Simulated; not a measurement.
A set of 12 reactions (redistribution), with CCSD(T)/CBS values in kJ/mol:

| reaction | ΔE |
| --- | --- |
| `[SiH3][SiH2][O][SnH3]` + `BNCC` → `BN[SiH2][SiH3]` + `CC[O][SnH3]` | 88.3 |
| `CBSCN` + `[CH3][AlH][NH][AlH2]` → `CB[NH][AlH][CH3]` + `NC[S][AlH2]` | -22.0 |
| `C=C[Si](N)(N)Cl` + `[F][AlH][PH2]` → `C=C[SiH](N)Cl` + `[NH2][Al]([F])[PH2]` | -28.7 |
| `[CH3][Sc]([CH3])[Cl]` + `C[Si](F)(Cl)Br` → `[CH3][Sc]([Cl])[Cl]` + `C[Si](C)(F)Br` | -147.1 |
| `[CH3][SbH][SH]` + `[CH3][GeH2][CH2]N` → `[CH3][SbH][CH2]N` + `[CH3][GeH2][SH]` | 4.2 |
| `CC(C)(C)[O][Ge][Cl]` + `C[N](C)[Ge][F]` → `C[N](C)[Ge][Cl]` + `CC(C)(C)[O][Ge][F]` | -7.5 |
| `FCO[SiH2]F` + `O[SiH2]SBF` → `O[SiH2]S[SiH2]F` + `FBOCF` | -29.6 |
| `C[Si](C)(C)CBCl` + `[OH][GeH3]` → `C[SiH](C)C` + `ClBC[O][GeH3]` | 130.1 |
| `[OH][Al]([OH])[OH]` + `CC[SiH2][AlH2]` → `C[CH2][Al]([OH])[OH]` + `O[SiH2][AlH2]` | 60.6 |
| `[F][Hf]([SeH])([SeH])[SeH]` + `O[SiH](F)[SiH3]` → `O[SiH]([SiH3])[SeH]` + `[F][Hf]([F])([SeH])[SeH]` | 0.6 |
| `COB(F)S` + `C[O][Ga]([SH])[SH]` → `COB(S)S` + `C[O][Ga]([F])[SH]` | 80.1 |
| `[OH][Hf]([Cl])([Cl])[Cl]` + `N[SiH]([SiH3])S` → `[NH2][Hf]([Cl])([Cl])[Cl]` + `O[SiH]([SiH3])S` | 26.2 |

Program: an electronic-structure code. Geometries: PBE0-D4/def2-TZVP. ΔE: electronic, gas phase. CBS: MP2 limit from def2 TZ/QZ plus the TZ coupled-cluster correction, frozen cores. This one scheme is used for every species. DFT in def2-TZVPP. B3LYP here is the variant with VWN-RPA as its local correlation; programs differ in this. Elements past krypton have def2 core potentials. For Br, Ga, Ge, Hf, Sb, Sc, Se, Sn outer-core shells are correlated without core-valence functions, which leaves a few kJ/mol of doubt a bond. Scalar relativity is left out up to krypton. One conformer a species, not always the lowest.

Question: Give the mean, mean absolute and largest difference (level minus CCSD(T)/CBS, kJ/mol) for: PBE-D4, PBE0-D4, B3LYP-D4, ωB97M-V, B2PLYP, PBE0, HF/def2-TZVPP, CCSD/def2-TZVPP, CCSD(T)/def2-TZVPP, HF/def2-QZVPP, MP2/def2-QZVPP, SCS-MP2/def2-QZVPP, HF/CBS(def2), CCSD/CBS(def2). (An estimate is asked.)

Answer: the program gave:
| level | mean | mean absolute | largest |
| --- | --- | --- | --- |
| PBE-D4 | -3.4 | 4.7 | -20.3 |
| PBE0-D4 | -1.8 | 2.9 | -12.3 |
| B3LYP-D4 | -1.8 | 3.0 | -10.1 |
| ωB97M-V | -1.0 | 2.3 | -9.2 |
| B2PLYP | -1.8 | 2.8 | -9.9 |
| PBE0 | -2.7 | 3.2 | -12.1 |
| HF/def2-TZVPP | -1.7 | 7.6 | -25.6 |
| CCSD/def2-TZVPP | -0.7 | 1.8 | -6.2 |
| CCSD(T)/def2-TZVPP | -0.7 | 2.0 | -6.0 |
| HF/def2-QZVPP | -1.5 | 7.6 | -25.2 |
| MP2/def2-QZVPP | 1.2 | 3.0 | 9.8 |
| SCS-MP2/def2-QZVPP | -0.1 | 1.8 | -5.6 |
| HF/CBS(def2) | -1.5 | 7.6 | -25.1 |
| CCSD/CBS(def2) | 0.0 | 1.1 | -2.8 |

The largest T1 diagnostic in the set is 0.015, for `C[N](C)[Ge][F]` (customary mark 0.02).

CCSD(T)/CBS is a level of theory with its own doubt, and the functionals carry their triple-zeta basis error, so these figures describe this set and don't rank the functionals.

Wall times of runs on species here (6 to 19 atoms): PBE-D4/def2-TZVPP single point (48 runs), 0.4 to 8.5 s each on 2 to 4 threads, plus one NVIDIA H100 GPU for 5 of the runs; B3LYP-D4/def2-TZVPP single point (48 runs), 0.55 to 16 s each on 2 to 4 threads, plus one NVIDIA H100 GPU for 5 of the runs; wB97M-V/def2-TZVPP single point (48 runs), 1.3 to 29 s each on 2 to 4 threads, plus one NVIDIA H100 GPU for 5 of the runs; MP2/def2-QZVPP single point (44 runs), 3.7 to 67 s each on 2 to 4 threads, plus one NVIDIA H100 GPU for 9 of the runs; PBE0-D4/def2-TZVP relaxation (48 runs), 2.2 s to 7.6 min each on 2 to 4 threads, plus one NVIDIA H100 GPU for 11 of the runs; PBE0-D4/def2-TZVP vibrational analysis (33 runs), 11 s to 8.3 min each on 2 to 4 threads, plus one NVIDIA H100 GPU for 4 of the runs. They ran on various AMD EPYC, Arm Neoverse and Intel Xeon processors (where recorded). Some hosts and some GPUs were shared, so the times are rough. The program was a development build.
